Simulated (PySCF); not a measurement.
Order these species by their calculated properties.

All species are isolated and taken at one optimised geometry, non-relativistic unless stated; the electronic structure was computed with PySCF and density fitting.

The conformers computed, where there is a choice (atom-mapped SMILES and torsion angles):
- `[SiH3:1][NH:2][SiH2:3][SiH2:4][O:5][SiH3:6]`: Si1–N2–Si3–Si4 40°, N2–Si3–Si4–O5 172°, Si3–Si4–O5–Si6 29°
- `[NH2:1][SiH2:2][C:3]#[C:4][SiH3:5]`: H–N1–Si2–C3 69°, H–N1–Si2–C3 -69°
- `[SiH3:1][NH:2][SiH2:3][O:4][SiH2:5][SiH3:6]`: Si1–N2–Si3–O4 -177°, N2–Si3–O4–Si5 58°, Si3–O4–Si5–Si6 -31°
- `[SiH3:1][O:2][SiH2:3][NH:4][SiH2:5][SiH3:6]`: Si1–O2–Si3–N4 51°, O2–Si3–N4–Si5 31°, Si3–N4–Si5–Si6 42°
- `[NH2:1][SiH2:2][Si@@H:3]([SiH3:4])[SiH2:5][OH:6]`: N1–Si2–Si3–Si4 -128°, Si2–Si3–Si5–O6 -45°, H–N1–Si2–Si3 38°, H–N1–Si2–Si3 177°, H–O6–Si5–Si3 -175°
- `[CH:1]#[C:2][Si@@H:3]([NH2:4])[SiH3:5]`: H–N4–Si3–C2 -63°, H–N4–Si3–C2 76°
- `[NH2:1][Si:2]([SiH3:3])([SiH3:4])[SiH2:5][OH:6]`: N1–Si2–Si5–O6 172°, H–N1–Si2–Si3 55°, H–N1–Si2–Si3 -168°, H–O6–Si5–Si2 -62°
- `[NH2:1][Si:2]([SiH3:3])([SiH3:4])[O:5][SiH3:6]`: N1–Si2–O5–Si6 40°, H–N1–Si2–Si3 -69°, H–N1–Si2–Si3 152°
- `[CH2:1]=[CH:2][CH2:3][PH:4][CH2:5][SiH3:6]`: C1–C2–C3–P4 113°, C2–C3–P4–C5 -168°, C3–P4–C5–Si6 167°

Task: Rank by electronic spatial extent ⟨r²⟩ about the centre of nuclear charge, lowest first (CAM-B3LYP/def2-SVPD at GFN2-xTB geometries).
A. `Cc1ncc(C#N)cc1F`
B. `N[SiH2]C#C[SiH3]`
C. `N#C/C(F)=C1C=C\1F`
D. `[SiH2]([SiH2]N[SiH3])O[SiH3]`

Result: C (1039 bohr²), B (1272 bohr²), A (1497 bohr²), D (2238 bohr²).

Task: Give the two extremes of that set in Å².

Result: `N#C/C(F)=C1C=C\1F`: 291 Å²; `[SiH3]N[SiH2][SiH2]O[SiH3]`: 627 Å².

Task: Rank by smallest rotational constant, highest first (GFN2-xTB).
A. `[SiH3]N[SiH2]O[SiH2][SiH3]`
B. `[SiH3]O[SiH2]N[SiH2][SiH3]`
C. `[SiH3]N[SiH2][SiH2]O[SiH3]`
D. `N#CC([SiH3])[SiH3]`

Result: D (1.541 GHz), B (0.780 GHz), A (0.576 GHz), C (0.496 GHz).

Task: Rank by lowest triplet excitation (Tamm–Dancoff), highest first (TDA CAM-B3LYP/def2-SVPD at GFN2-xTB geometries).
A. `N#CC([SiH3])[SiH3]`
B. `C(#N)c1cnc(c(F)c1)C`
C. `N#C/C(F)=C1C=C\1F`
D. `N[SiH2][Si@@H]([SiH3])[SiH2]O`
E. `C#C[Si@@H](N)[SiH3]`
F. `N[Si]([SiH3])([SiH3])[SiH2]O`
G. `[SiH2](N[SiH2]O[SiH3])[SiH3]`
H. `C(#C[SiH2]N)[SiH3]`

Result: A (6.30 eV), G (5.59 eV), D (5.29 eV), E (5.00 eV), H (4.68 eV), F (4.22 eV), B (3.75 eV), C (3.51 eV).

Task: Rank by lowest singlet excitation, lowest first (TDDFT CAM-B3LYP/def2-SVPD at GFN2-xTB geometries).
A. `N[Si]([SiH3])([SiH3])O[SiH3]`
B. `N[Si]([SiH3])([SiH2]O)[SiH3]`
C. `[SiH3]O[SiH2]N[SiH2][SiH3]`
D. `N#C/C(F)=C1C=C\1F`
E. `[SiH3]N[SiH2][SiH2]O[SiH3]`

Result: B (4.67 eV), D (4.95 eV), A (5.27 eV), E (5.46 eV), C (5.97 eV).

Task: Rank by HOMO energy, lowest first (CAM-B3LYP/def2-SVPD at GFN2-xTB geometries).
A. `N#CC([SiH3])[SiH3]`
B. `[SiH3]N[SiH2]O[SiH2][SiH3]`
C. `[SiH3][Si]([SiH3])(N)[SiH2]O`
D. `Cc1ncc(C#N)cc1F`

Result: A (-9.97 eV), D (-9.19 eV), B (-8.89 eV), C (-8.12 eV).

Task: By how much do the two ends of that ranking differ?

Result: By 1.85 eV, between `N[Si]([SiH3])([SiH3])[SiH2]O` and `N#CC([SiH3])[SiH3]`.

Task: Rank by HOMO–LUMO gap, highest first (CAM-B3LYP/def2-SVPD at GFN2-xTB geometries).
A. `C#C[Si@@H](N)[SiH3]`
B. `[SiH3]N[SiH2][SiH2]O[SiH3]`
C. `C(#N)C([SiH3])[SiH3]`
D. `Cc1ncc(C#N)cc1F`
E. `[SiH3]O[SiH2]N[SiH2][SiH3]`
F. `N[Si]([SiH3])([SiH3])O[SiH3]`
G. `C=CCPC[SiH3]`
H. `N#C/C(F)=C1C=C\1F`

Result: C (10.54 eV), A (9.49 eV), E (9.29 eV), G (9.15 eV), B (8.68 eV), F (8.53 eV), D (8.16 eV), H (7.98 eV).

Task: By how much do the two ends of that ranking differ?

Result: By 2.56 eV, between `N#CC([SiH3])[SiH3]` and `N#C/C(F)=C1C=C\1F`.

Time and hardware: 12 timed runs behind this (TDDFT CAM-B3LYP/def2-SVPD; inputs of 9 to 17 atoms) took 24 s to 2.9 min of wall time each (median 60 s), on one thread of various AMD EPYC and Arm Neoverse processors (where recorded). Some hosts were shared, so the times are rough.
